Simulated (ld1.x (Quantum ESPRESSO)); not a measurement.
PBE ultrasoft dataset for Pu, fully relativistic all-electron reference.

ld1.x (Quantum ESPRESSO) 7.5 was run on this input:

```
&input
   title='Pu', zed=94., rel=2, dft='PBE', iswitch=3,
   config='[Rn] 5f6 6d0 7s1 7p0', rel_dist='average',
   nld=7, rlderiv=3.55, eminld=-6.0, emaxld=5.0, deld=0.02
 /
 &inputp
   pseudotype=3, tm=.true., lloc=-1, rcloc=1.05,
   nlcc=.false.,
   file_pseudopw='Pu.UPF', file_wfcaegen='ae.wfc', file_wfcncgen='nc.wfc', file_beta='beta', file_chi='chi', file_wfcusgen='us.wfc'
 /
8
6S  1  0   2.00   0.00  1.80  2.10  0.0
7S  2  0   1.00   0.00  1.80  2.10  0.0
6P  2  1   6.00   0.00  2.30  3.10  0.0
7P  3  1   0.00   0.00  2.30  3.10  0.0
6D  3  2   0.00   0.00  2.55  3.25  0.0
6D  3  2   0.00  -0.05  2.55  3.25  0.0
5F  4  3   6.00   0.00  0.90  1.15  0.0
5F  4  3   0.00   1.25  0.90  1.15  0.0
 &test
   configts(1)='5f6 6s2 6p6 6d0 7s1 7p0'
 /
```

Command:

```bash
ld1.x < Pu.in > Pu.out
```

The program printed (shortened: banner, matrices, multipoles, cross overlaps and the repeated all-electron block are left out):

```
Program LD1 v.7.5
     --------------------------- All-electron run ----------------------------

     Pu
     dirac relativistic calculation

     atomic number is 94.00
     dft =PBE   lsd =0 sic =0 latt =0  beta=0.20 tr2=1.0E-14
     Exchange-correlation= PBE
                           (   1   4   3   4   0   0   0)
     mesh =1293 r(mesh) = 100.15362 a.u. xmin = -7.00 dx = 0.01250
     1 Ry =  13.60569312 eV, c = 137.03599908

     n l j   nl                  e(Ry)          e(Ha)          e(eV)
     Spin orbit split results
     1 0 0.5 1S 1( 2.00)     -8974.8551     -4487.4275   -122109.1241
     2 0 0.5 2S 1( 2.00)     -1690.0475      -845.0237    -22994.2670
     2 1 0.5 2P 1( 2.00)     -1630.2019      -815.1009    -22180.0268
     2 1 1.5 2P 1( 4.00)     -1316.7240      -658.3620    -17914.9420
     3 0 0.5 3S 1( 2.00)      -429.7736      -214.8868     -5847.3676
     3 1 0.5 3P 1( 2.00)      -402.6863      -201.3432     -5478.8263
     3 1 1.5 3P 1( 4.00)      -330.0380      -165.0190     -4490.3958
     4 0 0.5 4S 1( 2.00)      -111.1113       -55.5556     -1511.7457
     4 1 0.5 4P 1( 2.00)       -98.8501       -49.4250     -1344.9239
     4 1 1.5 4P 1( 4.00)       -79.7042       -39.8521     -1084.4311
     3 2 1.5 3D 1( 4.00)      -287.7445      -143.8723     -3914.9637
     3 2 2.5 3D 1( 6.00)      -273.1966      -136.5983     -3717.0293
     5 0 0.5 5S 1( 2.00)       -25.1220       -12.5610      -341.8016
     5 1 0.5 5P 1( 2.00)       -20.2930       -10.1465      -276.1002
     5 1 1.5 5P 1( 4.00)       -15.6470        -7.8235      -212.8879
     4 2 1.5 4D 1( 4.00)       -60.3629       -30.1814      -821.2788
     4 2 2.5 4D 1( 6.00)       -56.8691       -28.4346      -773.7440
     6 0 0.5 6S 1( 2.00)        -4.0391        -2.0196       -54.9549
     5 2 1.5 5D 1( 4.00)        -8.6125        -4.3062      -117.1788
     5 2 2.5 5D 1( 6.00)        -7.9225        -3.9613      -107.7917
     4 3 2.5 4F 1( 6.00)       -31.4246       -15.7123      -427.5535
     4 3 3.5 4F 1( 8.00)       -30.4972       -15.2486      -414.9351
     6 1 0.5 6P 1( 2.00)        -2.6533        -1.3267       -36.1002
     6 1 1.5 6P 1( 4.00)        -1.9272        -0.9636       -26.2214
     5 3 2.5 5F 1( 2.57)        -0.6309        -0.3154        -8.5838
     5 3 3.5 5F 1( 3.43)        -0.5559        -0.2780        -7.5637
     6 2 1.5 6D 1( 0.00)        -0.5256        -0.2628        -7.1509
     6 2 2.5 6D 1( 0.00)        -0.4859        -0.2429        -6.6108
     7 0 0.5 7S 1( 1.00)        -0.6569        -0.3284        -8.9372
     7 1 0.5 7P 1( 0.00)        -0.4239        -0.2119        -5.7669
     7 1 1.5 7P 1( 0.00)        -0.3574        -0.1787        -4.8627
     Averaged results
     1 0     1S 1( 2.00)     -8974.8551     -4487.4275   -122109.1241
     2 0     2S 1( 2.00)     -1690.0475      -845.0237    -22994.2670
     2 1     2P 1( 6.00)     -1421.2166      -710.6083    -19336.6369
     3 0     3S 1( 2.00)      -429.7736      -214.8868     -5847.3676
     3 1     3P 1( 6.00)      -354.2541      -177.1271     -4819.8726
     4 0     4S 1( 2.00)      -111.1113       -55.5556     -1511.7457
     4 1     4P 1( 6.00)       -86.0862       -43.0431     -1171.2620
     3 2     3D 1(10.00)      -279.0158      -139.5079     -3796.2030
     5 0     5S 1( 2.00)       -25.1220       -12.5610      -341.8016
     5 1     5P 1( 6.00)       -17.1956        -8.5978      -233.9587
     4 2     4D 1(10.00)       -58.2666       -29.1333      -792.7579
     6 0     6S 1( 2.00)        -4.0391        -2.0196       -54.9549
     5 2     5D 1(10.00)        -8.1985        -4.0993      -111.5465
     4 3     4F 1(14.00)       -30.8946       -15.4473      -420.3430
     6 1     6P 1( 6.00)        -2.1693        -1.0846       -29.5143
     5 3     5F 1( 6.00)        -0.5881        -0.2940        -8.0009
     6 2     6D 1( 0.00)        -0.5018        -0.2509        -6.8268
     7 0     7S 1( 1.00)        -0.6569        -0.3284        -8.9372
     7 1     7P 1( 0.00)        -0.3796        -0.1898        -5.1641

     final scf error:  5.1E-15 reached in  36 iterations

     Etot =  -59383.588036 Ry,  -29691.794018 Ha, -807954.875355 eV

     Ekin =   73800.670864 Ry,   36900.335432 Ha, 1004109.280048 eV
     Encl = -154232.189522 Ry,  -77116.094761 Ha,-2098435.840324 eV
     Eh   =   22044.662188 Ry,   11022.331094 Ha,  299932.908728 eV
     Exc  =    -996.731566 Ry,    -498.365783 Ha,  -13561.223807 eV

     normalization and overlap integrals

     s(1S/1S) =  1.000000  <r> =   0.0132  <r2> =    0.0002  r(max) =   0.0078
     s(2S/2S) =  1.000000  <r> =   0.0546  <r2> =    0.0036  r(max) =   0.0465
     s(2P/2P) =  1.000000  <r> =   0.0441  <r2> =    0.0025  r(max) =   0.0340
     s(2P/2P) =  1.000000  <r> =   0.0546  <r2> =    0.0036  r(max) =   0.0426
     s(3S/3S) =  1.000000  <r> =   0.1424  <r2> =    0.0234  r(max) =   0.1329
     s(3P/3P) =  1.000000  <r> =   0.1336  <r2> =    0.0210  r(max) =   0.1233
     s(3P/3P) =  1.000000  <r> =   0.1525  <r2> =    0.0271  r(max) =   0.1415
     s(4S/4S) =  1.000000  <r> =   0.3089  <r2> =    0.1079  r(max) =   0.2957
     s(4P/4P) =  1.000000  <r> =   0.3069  <r2> =    0.1074  r(max) =   0.2921
     s(4P/4P) =  1.000000  <r> =   0.3440  <r2> =    0.1344  r(max) =   0.3268
     s(3D/3D) =  1.000000  <r> =   0.1313  <r2> =    0.0202  r(max) =   0.1088
     s(3D/3D) =  1.000000  <r> =   0.1369  <r2> =    0.0219  r(max) =   0.1130
     s(5S/5S) =  1.000000  <r> =   0.6398  <r2> =    0.4577  r(max) =   0.6106
     s(5P/5P) =  1.000000  <r> =   0.6641  <r2> =    0.4954  r(max) =   0.6261
     s(5P/5P) =  1.000000  <r> =   0.7437  <r2> =    0.6208  r(max) =   0.7006
     s(4D/4D) =  1.000000  <r> =   0.3398  <r2> =    0.1330  r(max) =   0.3148
     s(4D/4D) =  1.000000  <r> =   0.3508  <r2> =    0.1415  r(max) =   0.3228
     s(6S/6S) =  1.000000  <r> =   1.4198  <r2> =    2.2539  r(max) =   1.2927
     s(5D/5D) =  1.000000  <r> =   0.8283  <r2> =    0.7796  r(max) =   0.7458
     s(5D/5D) =  1.000000  <r> =   0.8565  <r2> =    0.8336  r(max) =   0.7743
     s(4F/4F) =  1.000000  <r> =   0.3379  <r2> =    0.1335  r(max) =   0.2744
     s(4F/4F) =  1.000000  <r> =   0.3433  <r2> =    0.1376  r(max) =   0.2778
     s(6P/6P) =  1.000000  <r> =   1.5931  <r2> =    2.8576  r(max) =   1.4109
     s(6P/6P) =  1.000000  <r> =   1.8490  <r2> =    3.8575  r(max) =   1.6188
     s(5F/5F) =  1.000000  <r> =   1.3885  <r2> =    2.4454  r(max) =   0.9819
     s(5F/5F) =  1.000000  <r> =   1.4466  <r2> =    2.6843  r(max) =   1.0067
     s(6D/6D) =  1.000000  <r> =   2.9865  <r2> =   10.5018  r(max) =   2.2972
     s(6D/6D) =  1.000000  <r> =   3.1606  <r2> =   11.7621  r(max) =   2.4150
     s(7S/7S) =  1.000000  <r> =   3.7745  <r2> =   15.9775  r(max) =   3.3009
     s(7P/7P) =  1.000000  <r> =   4.6830  <r2> =   24.6501  r(max) =   4.0825
     s(7P/7P) =  1.000000  <r> =   5.3201  <r2> =   31.6957  r(max) =   4.6842

     ------------------------ End of All-electron run ------------------------

     --------------------- Generating US pseudopotential ---------------------

      Generating local potential from pseudized AE potential:
      Matching radius rcloc =   1.0500

      Local pseudo, rcloc= 1.058 Estimated cut-off energy=    22.20 Ry

     Fully relativistic calculation: |psi|^2

     Wfc 6S LC norm =  0.99968622 SC norm =  0.00031377 missing  0.00000000

     Wfc 7S LC norm =  0.99995757 SC norm =  0.00004067 missing  0.00000176

     Wfc 6P LC norm =  0.99975281 SC norm =  0.00024717 missing  0.00000002

     Wfc 6P LC norm =  0.99981752 SC norm =  0.00018232 missing  0.00000016

     Wfc 7P LC norm =  0.99997334 SC norm =  0.00002644 missing  0.00000022

     Wfc 7P LC norm =  0.99997874 SC norm =  0.00001865 missing  0.00000261

     Wfc 6D LC norm =  0.99993336 SC norm =  0.00006661 missing  0.00000003

     Wfc 6D LC norm =  0.99994123 SC norm =  0.00005588 missing  0.00000289

     Wfc 5F LC norm =  0.99966353 SC norm =  0.00033647 missing  0.00000000

     Wfc 5F LC norm =  0.99968318 SC norm =  0.00031650 missing  0.00000032

      Wfc   6S  rcut= 1.789  Using Troullier-Martins method
      Wfc-us  6S rcutus= 2.079  Estimated cut-off energy=    12.58 Ry

      Wfc   7S  rcut= 1.789  Using Troullier-Martins method
      Wfc-us  7S rcutus= 2.079  Estimated cut-off energy=    24.56 Ry

      Wfc   6P  rcut= 2.297  Using Troullier-Martins method
      Wfc-us  6P rcutus= 3.101  Estimated cut-off energy=     9.32 Ry

      Wfc   6P  rcut= 2.297  Using Troullier-Martins method
      Wfc-us  6P rcutus= 3.101  Estimated cut-off energy=     9.03 Ry

      Wfc   7P  rcut= 2.297  Using Troullier-Martins method
      Wfc-us  7P rcutus= 3.101  Estimated cut-off energy=     7.14 Ry

      Wfc   7P  rcut= 2.297  Using Troullier-Martins method
      Wfc-us  7P rcutus= 3.101  Estimated cut-off energy=    16.88 Ry

      Wfc   6D  rcut= 2.539  Using Troullier-Martins method
      Wfc-us  6D rcutus= 3.260  Estimated cut-off energy=    10.83 Ry

      Wfc   6D  rcut= 2.539  Using Troullier-Martins method
      Wfc-us  6D rcutus= 3.260  Estimated cut-off energy=    10.76 Ry

      Wfc   6D  rcut= 2.539  Using Troullier-Martins method
      Wfc-us  6D rcutus= 3.260  Estimated cut-off energy=    13.56 Ry

      Wfc   6D  rcut= 2.539  Using Troullier-Martins method
      Wfc-us  6D rcutus= 3.260  Estimated cut-off energy=    12.74 Ry

      Wfc   5F  rcut= 0.911  Using Troullier-Martins method
      Wfc-us  5F rcutus= 1.141  Estimated cut-off energy=   118.42 Ry

      Wfc   5F  rcut= 0.911  Using Troullier-Martins method
      Wfc-us  5F rcutus= 1.141  Estimated cut-off energy=   118.19 Ry

      Wfc   5F  rcut= 0.911  Using Troullier-Martins method
      Wfc-us  5F rcutus= 1.141  Estimated cut-off energy=   123.64 Ry

      Wfc   5F  rcut= 0.911  Using Troullier-Martins method
      Wfc-us  5F rcutus= 1.141  Estimated cut-off energy=   122.95 Ry

     ------------------- End of pseudopotential generation -------------------

     Computing logarithmic derivative in   3.53592
     Computing logarithmic derivative in   3.53592
     Computing the partial wave expansion
     R is outside the sphere for l=    0 j= 0.50
     R is outside the sphere for l=    0 j= 0.50
     R is outside the sphere for l=    1 j= 0.50
     R is outside the sphere for l=    1 j= 0.50
     R is outside the sphere for l=    1 j= 1.50
     R is outside the sphere for l=    1 j= 1.50
     R is outside the sphere for l=    2 j= 1.50
     R is outside the sphere for l=    2 j= 1.50
     R is outside the sphere for l=    2 j= 2.50
     R is outside the sphere for l=    2 j= 2.50
     R is outside the sphere for l=    3 j= 2.50
     R is outside the sphere for l=    3 j= 2.50
     R is outside the sphere for l=    3 j= 3.50
     R is outside the sphere for l=    3 j= 3.50

     ---------------------- Testing the pseudopotential ----------------------

     Pu
     dirac relativistic calculation

     atomic number is 94.00   valence charge is 16.00
     dft =PBE   lsd =0 sic =0 latt =0  beta=0.20 tr2=1.0E-14
     mesh =1293 r(mesh) = 100.15362 xmin = -7.00 dx = 0.01250

     n l  j  nl             e AE (Ry)       e PS (Ry)    De AE-PS (Ry)
     4 3 2.5 5F   1( 2.57)       -0.63090       -0.66849        0.03760  !
     4 3 3.5 5F   1( 3.43)       -0.55593       -0.59284        0.03691  !
     1 0 0.5 6S   1( 2.00)       -4.03911       -4.07338        0.03427  !
     2 1 0.5 6P   1( 2.00)       -2.65331       -2.68606        0.03274  !
     2 1 1.5 6P   1( 4.00)       -1.92724       -1.95754        0.03030  !
     3 2 1.5 6D   1( 0.00)       -0.52558       -0.54861        0.02303  !
     3 2 2.5 6D   1( 0.00)       -0.48588       -0.50810        0.02221  !
     2 0 0.5 7S   1( 1.00)       -0.65687       -0.59951       -0.05736  !
     3 1 0.5 7P   1( 0.00)       -0.42386       -0.37523       -0.04863  !
     3 1 1.5 7P   1( 0.00)       -0.35741       -0.33063       -0.02678  !

     eps = 6.1E-15  iter = 52

     Etot =  -59383.588036 Ry,  -29691.794018 Ha, -807954.875355 eV
     Etotps =  -142.058107 Ry,     -71.029054 Ha,   -1932.799011 eV

     Ekin =      82.652162 Ry,      41.326081 Ha,    1124.539957 eV
     Encl =    -363.659885 Ry,    -181.829942 Ha,   -4947.844791 eV
     Ehrt =     121.067081 Ry,      60.533540 Ha,    1647.201550 eV
     Ecxc =     -15.658906 Ry,      -7.829453 Ha,    -213.050269 eV
     Epseu=      33.541440 Ry,      16.770720 Ha,     456.354541 eV

     ---------------------- End of pseudopotential test ----------------------
```

An occupied level of the Bessel-basis test differs from the generator's by 0.20 Ry, so cutoffs and ghosts were not judged. Its overlap operator is not positive definite in a basis up to 400 Ry (lowest eigenvalue s -0.04, p3/2 -1.11, d3/2 -1.61), so the file is unfit for use: the generalised eigenproblem breaks down once the basis is large enough, and its test numbers describe a broken file. The potential misses its own reference levels by up to 0.8 eV.

Generation and configuration tests took about 2.9 s on one core of a shared server CPU.

Transferability test of the new file with ld1.x, input:

```
&input
   title='Pu', zed=94., rel=2, dft='PBE', iswitch=2,
   config='[Rn] 5f6 6d0 7s1 7p0', rel_dist='average'
 /
 &test
   file_pseudo='Pu.UPF', nconf=8,
   configts(1)='5f6 6s2 6p6 6d0 7s1 7p0',
   configts(2)='5f6 6s2 6p6 6d0 7s2 7p0',
   configts(3)='5f6 6s2 6p6 6d0 7s0 7p0',
   configts(4)='5f5 6s2 6p6 6d0 7s0 7p0',
   configts(5)='5f6 6s2 6p5 6d0 7s2 7p0',
   configts(6)='5f6 6s2 6p6 6d0 7s0 7p1',
   configts(7)='5f5 6s2 6p6 6d1 7s2 7p0',
   configts(8)='5f6 6s2 6p6 6d1 7s0 7p0'
 /
```

```bash
ld1.x < Pu.test.in > Pu.test.out
```

Pseudopotential blocks of its output, shortened (energy terms left out):

```
     ---------------------- Testing the pseudopotential ----------------------

     n l  j  nl             e AE (Ry)       e PS (Ry)    De AE-PS (Ry)
     4 3 2.5 5F   1( 2.57)       -0.63090       -0.66849        0.03760  !
     4 3 3.5 5F   1( 3.43)       -0.55593       -0.59284        0.03691  !
     1 0 0.5 6S   1( 2.00)       -4.03911       -4.07338        0.03427  !
     2 1 0.5 6P   1( 2.00)       -2.65331       -2.68606        0.03274  !
     2 1 1.5 6P   1( 4.00)       -1.92724       -1.95754        0.03030  !
     3 2 1.5 6D   1( 0.00)       -0.52558       -0.54861        0.02303  !
     3 2 2.5 6D   1( 0.00)       -0.48588       -0.50810        0.02221  !
     2 0 0.5 7S   1( 1.00)       -0.65687       -0.59951       -0.05736  !
     3 1 0.5 7P   1( 0.00)       -0.42386       -0.37523       -0.04863  !
     3 1 1.5 7P   1( 0.00)       -0.35741       -0.33063       -0.02678  !

     eps = 4.4E-15  iter = 51

     Etot =  -59383.588036 Ry,  -29691.794018 Ha, -807954.875355 eV
     Etotps =  -142.058107 Ry,     -71.029054 Ha,   -1932.799012 eV

     ---------------------- End of pseudopotential test ----------------------
```

The test run then stopped with an error in chargeps: “negative rho”.
